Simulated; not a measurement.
Initial-state core-level shifts of neutral uranium when its valence configuration changes from [Rn] 5f3 6d1 7s2. Calculated with a radial shooting solver on a logarithmic mesh with Libxc functionals: scalar-relativistic Kohn-Sham, r2SCAN, spin-unpolarised, spherical densities, finite nucleus; meta-GGA in the generalised Kohn-Sham scheme; Fermi nuclear charge, rms radius 5.8571 fm. Shifts are changes of the shell-averaged eigenvalues in eV (positive: less bound); the change of the density at the nucleus, which sets a Mossbauer isomer shift, is in e/bohr^3, on a base of 6.763e+06.

| valence | 2s | 3s | 3d | 4f | density at nucleus |
|---|---|---|---|---|---|
| 5f3 6d1.5 7s1.5 | +0.434 | +0.426 | +0.427 | +0.425 | -80.7 |
| 5f2 6d1 7s2 7p1 | -7.290 | -7.601 | -7.594 | -7.567 | +163.2 |
| 5f3.5 6d0.5 7s2 | +2.033 | +2.167 | +2.162 | +2.164 | -54.5 |
| 5f1 6d1 7s2 7p2 | -15.442 | -16.134 | -16.119 | -16.022 | +354.9 |
| 5f3 6d3 | +1.425 | +1.397 | +1.402 | +1.393 | -296.1 |
| 5f3 7s2 7p1 | -2.500 | -2.478 | -2.482 | -2.473 | +34.5 |
| 5f4 6d1 7s1 | +4.116 | +4.335 | +4.330 | +4.334 | -229.8 |
| 5f3.5 6d1 7s1.5 | +2.367 | +2.491 | +2.488 | +2.487 | -128.4 |

Run times: 9 timed runs behind this took 0.19 to 0.35 s of wall time each (median 0.22 s), on one thread of Arm Neoverse N1. The hosts were shared with other jobs.
